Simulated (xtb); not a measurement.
xtb job for Al2(mu-F)2(H)4 (Al₂F₂H₄), SMILES [F][AlH2].[F][AlH2] (of the two monomers; the molecule is their bridged dimer), neutral, multiplicity 1, GFN2-xTB. 

```
$ xtb mol.xyz --gfn 2 --sp --chrg 0 --uhf 0 --json
$ cat mol.xyz
8

Al    -0.00000000     0.00000000     1.40189970
Al     0.00000000    -0.00000000    -1.40189970
F     -0.00000000     1.17161414    -0.00000001
H      1.38241122     0.00000001     2.05345647
H     -1.38241121     0.00000001     2.05345647
F      0.00000000    -1.17161414     0.00000001
H      1.38241121    -0.00000001    -2.05345647
H     -1.38241122    -0.00000001    -2.05345647
```

Program output:

```
[banner left out]
          |                Calculation Setup                |
           -------------------------------------------------



           -------------------------------------------------
          |                 G F N 2 - x T B                 |
           -------------------------------------------------

        Reference                      10.1021/acs.jctc.8b01176
      * Hamiltonian:
        H0-scaling (s, p, d)           1.850000    2.230000    2.230000
        zeta-weighting                 0.500000
      * Dispersion:
        s8                             2.700000
        a1                             0.520000
        a2                             5.000000
        s9                             5.000000
      * Repulsion:
        kExp                           1.500000    1.000000
        rExp                           1.000000
      * Coulomb:
        alpha                          2.000000
        third order                    shell-resolved
        anisotropic                    true
        a3                             3.000000
        a5                             4.000000
        cn-shift                       1.200000
        cn-exp                         4.000000
        max-rad                        5.000000


          ...................................................
          :                      SETUP                      :
          :.................................................:
          :  # basis functions                  32          :
          :  # atomic orbitals                  30          :
          :  # shells                           14          :
          :  # electrons                        24          :
          :  max. iterations                   250          :
          :  Hamiltonian                  GFN2-xTB          :
          :  restarted?                      false          :
          :  GBSA solvation                  false          :
          :  PC potential                    false          :
          :  electronic temp.          300.0000000     K    :
          :  accuracy                    1.0000000          :
          :  -> integral cutoff          0.2500000E+02      :
          :  -> integral neglect         0.1000000E-07      :
          :  -> SCF convergence          0.1000000E-05 Eh   :
          :  -> wf. convergence          0.1000000E-03 e    :
          :  Broyden damping             0.4000000          :
          :  net charge                          0          :
          :  unpaired electrons                  0          :
          ...................................................

 iter      E             dE          RMSdq      gap      omega  full diag
   1    -13.7745848 -0.137746E+02  0.215E+01    6.49       0.0  T
   2    -13.8811388 -0.106554E+00  0.166E+01    5.76       1.0  T
   3    -13.8361985  0.449404E-01  0.524E+00    5.11       1.0  T
   4    -13.8993386 -0.631401E-01  0.295E+00    5.97       1.0  T
   5    -13.9088963 -0.955771E-02  0.406E-01    5.69       1.0  T
   6    -13.9090443 -0.147965E-03  0.206E-01    5.72       1.0  T
   7    -13.9091115 -0.671990E-04  0.966E-02    5.69       1.0  T
   8    -13.9091156 -0.417219E-05  0.195E-02    5.70       1.8  T
   9    -13.9091161 -0.474010E-06  0.442E-03    5.70       8.0  T
  10    -13.9091161 -0.286914E-07  0.792E-04    5.70      44.6  T
  11    -13.9091161 -0.119070E-08  0.246E-04    5.70     143.6  T

   *** convergence criteria satisfied after 11 iterations ***

         #    Occupation            Energy/Eh            Energy/eV
      -------------------------------------------------------------
         1        2.0000           -0.8594534             -23.3869
       ...           ...                  ...                  ...
         6        2.0000           -0.5600250             -15.2391
         7        2.0000           -0.5546387             -15.0925
         8        2.0000           -0.5369015             -14.6098
         9        2.0000           -0.4988562             -13.5746
        10        2.0000           -0.4816340             -13.1059
        11        2.0000           -0.4228213             -11.5056
        12        2.0000           -0.4108488             -11.1798 (HOMO)
        13                         -0.2013368              -5.4787 (LUMO)
        14                         -0.1843085              -5.0153
        15                         -0.1804541              -4.9104
        16                         -0.1798002              -4.8926
        17                         -0.1738434              -4.7305
       ...                                ...                  ...
        30                          1.1818337              32.1593
      -------------------------------------------------------------
                  HL-Gap            0.2095120 Eh            5.7011 eV
             Fermi-level           -0.3060928 Eh           -8.3292 eV

 SCC (total)                   0 d,  0 h,  0 min,  0.008 sec
 SCC setup                      ...        0 min,  0.000 sec (  1.238%)
 Dispersion                     ...        0 min,  0.000 sec (  0.490%)
 classical contributions        ...        0 min,  0.000 sec (  0.242%)
 integral evaluation            ...        0 min,  0.002 sec ( 20.065%)
 iterations                     ...        0 min,  0.004 sec ( 41.700%)
 molecular gradient             ...        0 min,  0.003 sec ( 32.333%)
 printout                       ...        0 min,  0.000 sec (  3.724%)

         :::::::::::::::::::::::::::::::::::::::::::::::::::::
         ::                     SUMMARY                     ::
         :::::::::::::::::::::::::::::::::::::::::::::::::::::
         :: total energy             -13.865694824308 Eh    ::
         :: gradient norm              0.000041583685 Eh/a0 ::
         :: HOMO-LUMO gap              5.701110976967 eV    ::
         ::.................................................::
         :: SCC energy               -13.909114997448 Eh    ::
         :: -> isotropic ES            0.073277054055 Eh    ::
         :: -> anisotropic ES          0.006481053482 Eh    ::
         :: -> anisotropic XC         -0.006312382740 Eh    ::
         :: -> dispersion             -0.004149337216 Eh    ::
         :: repulsion energy           0.043420173140 Eh    ::
         :: add. restraining           0.000000000000 Eh    ::
         :: total charge              -0.000000000000 e     ::
         :::::::::::::::::::::::::::::::::::::::::::::::::::::

           -------------------------------------------------
          |                Property Printout                |
           -------------------------------------------------

    * Orbital Energies and Occupations

         #    Occupation            Energy/Eh            Energy/eV
      -------------------------------------------------------------
         1        2.0000           -0.8594534             -23.3869
         2        2.0000           -0.8575804             -23.3360
         3        2.0000           -0.5938560             -16.1596
         4        2.0000           -0.5799362             -15.7809
         5        2.0000           -0.5629201             -15.3178
         6        2.0000           -0.5600250             -15.2391
         7        2.0000           -0.5546387             -15.0925
         8        2.0000           -0.5369015             -14.6098
         9        2.0000           -0.4988562             -13.5746
        10        2.0000           -0.4816340             -13.1059
        11        2.0000           -0.4228213             -11.5056
        12        2.0000           -0.4108488             -11.1798 (HOMO)
        13                         -0.2013368              -5.4787 (LUMO)
Note: The following floating-point exceptions are signalling: IEEE_UNDERFLOW_FLAG IEEE_DENORMAL
normal termination of xtb
        14                         -0.1843085              -5.0153
        15                         -0.1804541              -4.9104
        16                         -0.1798002              -4.8926
        17                         -0.1738434              -4.7305
        18                         -0.1424286              -3.8757
        19                         -0.0995875              -2.7099
        20                         -0.0992950              -2.7020
        21                         -0.0924525              -2.5158
        22                         -0.0133849              -0.3642
        23                          0.1333836               3.6296
       ...                                ...                  ...
        30                          1.1818337              32.1593
      -------------------------------------------------------------
                  HL-Gap            0.2095120 Eh            5.7011 eV
             Fermi-level           -0.3060928 Eh           -8.3292 eV

     #   Z          covCN         q      C6AA      α(0)
     1  13 Al       3.858     0.495    90.616    19.398
     2  13 Al       3.858     0.495    90.616    19.398
     3   9 F        1.334    -0.205    11.281     3.969
     4   1 H        0.885    -0.145     7.464     4.276
     5   1 H        0.885    -0.145     7.464     4.276
     6   9 F        1.334    -0.205    11.281     3.969
     7   1 H        0.885    -0.145     7.464     4.276
     8   1 H        0.885    -0.145     7.464     4.276

 Mol. C6AA /au·bohr⁶  :       1285.348483
 Mol. C8AA /au·bohr⁸  :      61416.675580
 Mol. α(0) /au        :         63.838056


Wiberg/Mayer (AO) data.
largest (>0.10) Wiberg bond orders for each atom

 ---------------------------------------------------------------------------
     #   Z sym  total        # sym  WBO       # sym  WBO       # sym  WBO
 ---------------------------------------------------------------------------
     1  13 Al   3.220 --     5 H    0.891     4 H    0.891     6 F    0.669
                             3 F    0.669
     2  13 Al   3.220 --     7 H    0.891     8 H    0.891     3 F    0.669
                             6 F    0.669
     3   9 F    1.404 --     2 Al   0.669     1 Al   0.669
     4   1 H    0.979 --     1 Al   0.891
     5   1 H    0.979 --     1 Al   0.891
     6   9 F    1.404 --     1 Al   0.669     2 Al   0.669
     7   1 H    0.979 --     2 Al   0.891
     8   1 H    0.979 --     2 Al   0.891
 ---------------------------------------------------------------------------

Topologies differ in total number of bonds
Writing topology from bond orders to xtbtopo.mol

molecular dipole:
                 x           y           z       tot (Debye)
 q only:       -0.000      -0.000       0.000
   full:        0.000      -0.000       0.000       0.000
molecular quadrupole (traceless):
                xx          xy          yy          xz          yz          zz
 q only:       -2.062      -0.000       0.855      -0.000      -0.000       1.207
  q+dip:        0.835       0.000       0.576      -0.000       0.000      -1.411
   full:       -7.675      -0.000       6.183      -0.000      -0.000       1.491


           -------------------------------------------------
          | TOTAL ENERGY              -13.865694824308 Eh   |
          | GRADIENT NORM               0.000041583685 Eh/α |
          | HOMO-LUMO GAP               5.701110976967 eV   |
           -------------------------------------------------

------------------------------------------------------------------------
------------------------------------------------------------------------
 total:
 SCF:
```

The run converged.

Cost: very roughly 0.04 core-seconds.
